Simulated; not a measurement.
Reaction (cleavage of the Si–Si bond): `C[SiH2][SiH]([AlH2])Cl` + `CCS` → `CCS[SiH2]C` + `[AlH2][SiH2]Cl`

Gas-phase electronic energies from the program, PBE0-D4/def2-TZVP geometries. CCSD(T)/CBS is the MP2 limit (def2-TZVPP, def2-QZVPP) plus CCSD(T) − MP2 in def2-TZVPP, frozen cores. DFT in def2-TZVPP. B3LYP here is the variant with VWN-RPA as its local correlation; programs differ in this. One conformer a species, not always the lowest.

```tsv
level	ΔE (kcal/mol)	difference from CCSD(T)/CBS
PBE-D4	-9.7	2.9
r2SCAN-D4	-11.7	0.9
PBE0-D4	-10.6	2.0
B3LYP-D4	-11.9	0.7
ωB97X-V	-12.2	0.4
ωB97M-V	-13.1	-0.5
B2PLYP	-12.7	-0.1
PBE	-9.6	3.0
r2SCAN	-11.7	0.9
PBE0	-10.6	2.0
B3LYP	-11.8	0.8
HF/def2-TZVPP	-14.3	-1.7
MP2/def2-TZVPP	-14.1	-1.5
SCS-MP2/def2-TZVPP	-13.9	-1.3
CCSD/def2-TZVPP	-12.2	0.4
CCSD(T)/def2-TZVPP	-12.1	0.5
HF/def2-QZVPP	-14.4	-1.8
MP2/def2-QZVPP	-14.4	-1.8
SCS-MP2/def2-QZVPP	-14.3	-1.7
HF/CBS(def2)	-14.4	-1.8
MP2/CBS(def2)	-14.6	-2.0
CCSD/CBS(def2)	-12.7	-0.1
CCSD(T)/CBS	-12.6	0
```

Largest T1 diagnostic among the species: 0.011.

From PBE to PBE0 (25 % exact exchange), in def2-TZVPP and without D4, ΔE moves by −1.0 kcal/mol.

CCSD(T)/CBS has its own doubt, a few kJ/mol and more with outer-core shells, so smaller differences from it don't rank the levels.

Wall times of runs on species here (7 to 15 atoms): PBE0-D4/def2-TZVPP single point (4 runs), 1.6 to 9.5 s each on 2 to 4 threads, plus one NVIDIA H100 GPU for one of the runs; PBE0-D4/def2-TZVP vibrational analysis (2 runs), 50 to 69 s each on 2 to 4 threads. They ran on various AMD EPYC, Arm Neoverse and Intel Xeon processors. The hosts and some GPUs were shared, and the program was a development build.
